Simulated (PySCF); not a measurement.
# Sg⁸⁴⁺: ionisation energy

Sg⁸⁴⁺ [Ar] 3d4 (5D) → Sg⁸⁵⁺ [Ar] 3d3 (4F), as a difference of total energies. Computed with PySCF 2.14 in an even-tempered Gaussian basis (16 s from 32 bohr⁻², ratio 2.5; 13 p from 42 bohr⁻², ratio 2.5; 7 d from 42 bohr⁻², ratio 2.5; 4 f from 150 bohr⁻², ratio 2.7; 3 g from 230 bohr⁻², ratio 2.7), with scalar relativity by spin-free X2C-1e. Correlated levels: outer shells: [Ne] frozen; virtual orbitals above 40 to 60 times the deepest correlated orbital energy dropped. The calculations carry no spin-orbit coupling.

| method | ionisation energy (eV) |
| --- | --- |
| UHF | 12118.0 |
| LDA | 12114.0 |
| PBE | 12112.9 |
| PBE0 | 12114.7 |
| r2SCAN | 12113.2 |
| BHandHLYP | 12116.3 |
| TPSSh | 12111.5 |
| MP2 (outer shells) | 12118.5 |
| SCS-MP2 (outer shells) | 12118.0 |

Spin-orbit coupling is strong in these open shells (close to jj coupling). The scalar numbers leave it out and a first-order estimate fails, so it can dominate the gap to the real levels.

Breit and QED terms and the two-electron picture change are absent.

For comparison: 12320 ± 200 eV (theoretical estimate listed by NIST; NIST Atomic Spectra Database, ionization energies).
